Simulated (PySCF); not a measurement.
## A survey of ¹⁹F NMR shifts

Rapidly exchanging positions averaged, in vacuum, non-relativistic, one computed conformer. NMR shieldings at PBE0/pcSseg-1/GIAO; structure optimised with GFN2-xTB; PySCF 2.14.0 with density-fitted response routines.

Shieldings were converted by a linear fit to measured shifts: ¹⁹F (scatter 6.0 ppm rms, 7.0 ppm with the 5 outliers that the fit left out vs CFCl3, solution or neat liquid, with a term for F on sp3 carbon). Occasional misses reach two or three times the rms, and more in compound classes unlike the fitted ones.

Q: Give the ¹⁹F shifts of `FC(F)(F)CC/P=P/C(F)(F)F`, `CC[C@H](O[SiH2][SiH3])C(F)(F)F`, `F/C(=C/CCl)CC(F)(F)F`, `FC(F)(F)CCO[SiH2]C[SiH3]`.

A: 
| compound | environment | δ (ppm) |
| --- | --- | --- |
| [F:1][C:2]([F:3])([F:4])[CH2:5][CH2:6]/[P:7]=[P:8]/[C:9]([F:10])([F:11])[F:12] | F10/11/12: fluorine of a CF3 group (×3) | -46.1 |
| [F:1][C:2]([F:3])([F:4])[CH2:5][CH2:6]/[P:7]=[P:8]/[C:9]([F:10])([F:11])[F:12] | F1/3/4: fluorine of a CF3 group (×3) | -66.6 |
| CC[C@H](O[SiH2][SiH3])C(F)(F)F | fluorine of a CF3 group (×3) | -78.6 |
| [F:1]/[C:2](=[CH:3]/[CH2:4][Cl:5])[CH2:6][C:7]([F:8])([F:9])[F:10] | F8/9/10: fluorine of a CF3 group (×3) | -65.4 |
| [F:1]/[C:2](=[CH:3]/[CH2:4][Cl:5])[CH2:6][C:7]([F:8])([F:9])[F:10] | F1: vinylic fluorine | -79.3 |
| FC(F)(F)CCO[SiH2]C[SiH3] | fluorine of a CF3 group (×3) | -69.2 |

Q: Order these by ¹⁹F shift, lowest first.
A. CCS(=O)(=O)C(F)(F)F
B. FC(F)(F)Sc1ccc(Cl)s1
C. C=CCC[Si]([SiH3])([SiH3])CF

A: C (-264.7 ppm, fluorine on an sp3 carbon), A (-71.9 ppm, fluorine of an SCF3 group), B (-46.9 ppm, fluorine of an SCF3 group).

Time and hardware: 7 timed runs behind this (PBE0/pcSseg-1 NMR shielding; inputs of 13 to 24 atoms) needed 28 s to 2.5 min of wall time each (median 50 s), on one thread of various AMD EPYC, Arm Neoverse and Intel Xeon processors (where recorded). Some hosts were shared with other jobs.
